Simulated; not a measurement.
Values are calculated unless marked as measured or tabulated.
All-electron atom: Re3+ in [Xe] 4f14 5d3 6s1 (not the ground configuration). Level of theory: Dirac Kohn-Sham, LDA (Slater exchange, Perdew-Wang correlation), spin-unpolarised, spherical densities, point nucleus; open shells fill j = l - 1/2 first (a radial shooting solver on a logarithmic mesh with Libxc functionals).

Normalised radial functions P(r) = r R(r) (large component), r in bohr:

r          4f7/2
0.001889  0.0000
0.002957  0.0000
0.004592  0.0000
0.007187  0.0000
0.01125   0.0001
0.01761   0.0007
0.02734   0.0033
0.04279   0.0150
0.06697   0.0604
0.104     0.1993
0.1628    0.5286
0.2547    1.0205
0.3987    1.3277
0.6191    1.1284
0.969     0.6194
1.517     0.2059
2.355     0.0363
3.686     0.0022
5.769     0.0000

4f7/2: eigenvalue -74.673 eV, 0 radial nodes, <r> = 0.583 bohr, 90 % of the charge inside 0.959 bohr.

Timing: the calculation behind this took 0.24 s on one thread (processor not recorded).
